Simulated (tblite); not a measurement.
Species: C₃H₇Si (doublet state).
Structure used (GFN2-xTB), in Å, numbered top down from 1:
```
atom  x, y, z in Å
Si1    1.839    0.415    0.135
C2     0.019    0.301    0.576
C3    -1.009    0.213   -0.524
C4    -0.737   -0.974    0.338
H5     2.200   -0.454   -0.978
H6     2.296    1.789   -0.029
H7    -0.294    0.867    1.448
H8    -1.945    0.738   -0.396
H9    -0.667    0.190   -1.548
H10   -0.208   -1.809   -0.100
H11   -1.489   -1.272    1.054
```

Computed values, GFN2-xTB/tblite, gas phase, harmonic and unscaled. Errors from tens to a few hundred cm⁻¹ against measured bands are possible. Modes of hydrogen on silicon can be 10 to 20 % off. One conformer, not necessarily the lowest. Open shells enter through the occupations alone, without spin polarisation, and single modes of such species can be off by tens of per cent.

Harmonic wavenumbers (cm⁻¹): 95.8, 242.1, 257.6, 511.8, 529.2, 679.4, 753.1, 810.6, 843.5, 941.8, 1001.4, 1024.7, 1063.6, 1073.0, 1109.6, 1160.2, 1244.5, 1340.0, 1452.0, 1489.7, 2291.5, 2307.6, 3020.7, 3070.0, 3075.3, 3076.4, 3091.2.

A = 14980, B = 3660, C = 3455 MHz; mass 71.032 u (most abundant isotopes); point group C1, symmetry number 1; spin multiplicity 2.

**Question.** Zero-point energy?

**Answer.** Half the sum of the wavenumbers: 18778 cm⁻¹ = 53.69 kcal/mol.

**Question.** Give the ideal-gas entropy at 500 K and 1 bar in the rigid-rotor, harmonic-oscillator model (classical rotation).

**Answer.** Translation 41.29, rotation 26.48, vibration 19.43, spin (R ln 2) 1.38: S = 88.6 cal/(mol K).

**Question.** And Cp and H(500 K) − H(0)?

**Answer.** Cp = 32.03 cal/(mol K), of which vibrations give 24.08 (their classical limit is 27 R = 53.7); H(500 K) − H(0) = 9.54 kcal/mol without the zero-point energy, 5.57 from vibrations.

**Question.** Blend soft modes into free rotors: weight 1/[1 + (100 cm⁻¹/ν̃)⁴] for the oscillator and the rest for a rotor with moment μB/(μ + B), μ = h/(8π²ν), B = 10⁻⁴⁴ kg m². What vibrational entropy results?

**Answer.** 18.80 cal/(mol K) in place of 19.43, which changes −T·S at 500 K by +0.31 kcal/mol.

**Question.** How do the functions run with temperature in this model?

**Answer.** 
```json
{"T (K)": "50", "S (cal/(mol K))": "51.4", "Cp (cal/(mol K))": "9.2", "H − H(0) (kcal/mol)": "0.42", "G − H(0) (kcal/mol)": "-2.15", "ln q(vib)": "0.07"}
{"T (K)": "100", "S (cal/(mol K))": "58.4", "Cp (cal/(mol K))": "11.3", "H − H(0) (kcal/mol)": "0.93", "G − H(0) (kcal/mol)": "-4.91", "ln q(vib)": "0.35"}
{"T (K)": "298.15", "S (cal/(mol K))": "74.9", "Cp (cal/(mol K))": "21.4", "H − H(0) (kcal/mol)": "4.09", "G − H(0) (kcal/mol)": "-18.23", "ln q(vib)": "2.03"}
{"T (K)": "373.15", "S (cal/(mol K))": "80.1", "Cp (cal/(mol K))": "25.8", "H − H(0) (kcal/mol)": "5.86", "G − H(0) (kcal/mol)": "-24.04", "ln q(vib)": "2.79"}
{"T (K)": "750", "S (cal/(mol K))": "103.3", "Cp (cal/(mol K))": "40.6", "H − H(0) (kcal/mol)": "18.71", "G − H(0) (kcal/mol)": "-58.79", "ln q(vib)": "7.02"}
{"T (K)": "1000", "S (cal/(mol K))": "115.8", "Cp (cal/(mol K))": "46.3", "H − H(0) (kcal/mol)": "29.61", "G − H(0) (kcal/mol)": "-86.22", "ln q(vib)": "9.82"}
```

q(vib) and H(0) count from the zero-point level.

**Question.** What must be added to the electronic energy to get the Gibbs energy at 500 K and 1 bar?

**Answer.** ZPE + [H(500 K) − H(0)] − T·S = 53.69 + 9.54 − 44.29 = 18.94 kcal/mol.

Hindered rotation and anharmonicity are outside this model. Other conformers, if any are populated, would add a mixing term that is left out. The structure is chiral; the term R ln 2 for an equal mix with its mirror image is left out.

Time: 0.19 s of wall time. Hardware: one thread of an Arm Neoverse V1, shared host. This covers the Hessian and the dipole derivatives.
